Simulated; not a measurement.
Problem. These are the eigenvalues of the occupied orbitals of an atom or ion with whole-number occupations (eV). Calculated with a radial shooting solver on a logarithmic mesh with Libxc functionals: Dirac Kohn-Sham, PBEsol, spin-unpolarised, spherical densities, finite nucleus; Fermi nuclear charge, rms radius of each element as measured or else 0.836 A^(1/3) + 0.57 fm.

1s1/2: -143217.7
2s1/2: -31200.29
2p1/2: -30383.10
2p3/2: -24806.68
3s1/2: -11202.21
3p1/2: -10835.29
3p3/2: -9466.275
3d3/2: -8910.748
3d5/2: -8639.860
4s1/2: -5578.139

Which element is it, and in what charge state? The configuration may be excited. Open shells, if any, fill j = l - 1/2 first.

Solution. Z = 99, einsteinium, charge +69: Es69+ in [Ar] 3d10 4s2. The list shows which subshells hold electrons but not how many an open one holds; the 1s level, -5263.2 hartree, gives Z - s = 102.6 by -(Z - s)^2/2, which with screening and relativity narrows Z to a few neighbours, and the depths of the outer levels then fix element, charge and occupations together.

Time and hardware: the calculation behind this took 0.11 s on one thread of Arm Neoverse N1. The host was shared with other jobs.
